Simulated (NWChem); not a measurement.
Species: C$_{3}$H$_{8}$BN; SMILES of its parts CB.C(#N)C

```xyz
13

B      0.6841     1.4605     0.0530
H      1.4302     1.5938    -0.8972
H      1.2752     1.6041     1.1054
C     -0.7022     2.2962    -0.0586
H     -1.3913     2.1135     0.7780
H     -1.2540     2.1049    -0.9897
H     -0.4654     3.3680    -0.0454
C     -0.2445    -2.6165     0.0028
C      0.0794    -1.1963     0.0204
N      0.3431    -0.0737     0.0347
H     -1.3279    -2.7524    -0.0750
H      0.1072    -3.0934     0.9233
H      0.2357    -3.1006    -0.8536
```
Atoms are numbered in this order, from 1.

Level: B3LYP/6-31G* (spherical d) (NWChem), optimised geometry, unscaled harmonic frequencies. 

```
frequency (cm⁻¹)  IR intensity (km/mol)
----------------  ---------------------
23                                  0.4
105                                 1.3
145                                 0.0
228                                 0.6
293                                 0.4
409                                 0.4
467                                 1.4
531                                 2.5
646                                 0.1
823                                 1.0
940                                 7.0
961                                11.4
982                                 0.0
1069                                5.1
1069                                1.9
1072                                0.7
1138                              119.8
1189                               22.7
1358                                3.2
1437                                0.1
1494                               12.2
1494                               12.5
1517                                2.3
1521                                0.4
2424                               14.8
2473                              120.5
2493                              161.1
3016                               38.5
3067                                1.2
3072                               61.7
3090                               38.6
3143                                0.0
3144                                0.0
```

```
Property                                                                            Value
-----------------------------------------------------------------------  ----------------
zero-point energy                                                           66.9 kcal/mol
thermal correction to the enthalpy at 298.15 K (with zero-point energy)     72.1 kcal/mol
heat capacity Cv                                                         23.9 cal/(mol K)
entropy at 298.15 K and 1 atm (symmetry number 1)                        83.9 cal/(mol K)
dipole moment                                                                      7.06 D
```

Rigid rotor and harmonic oscillator; modes under 100 cm⁻¹ make the entropy uncertain.
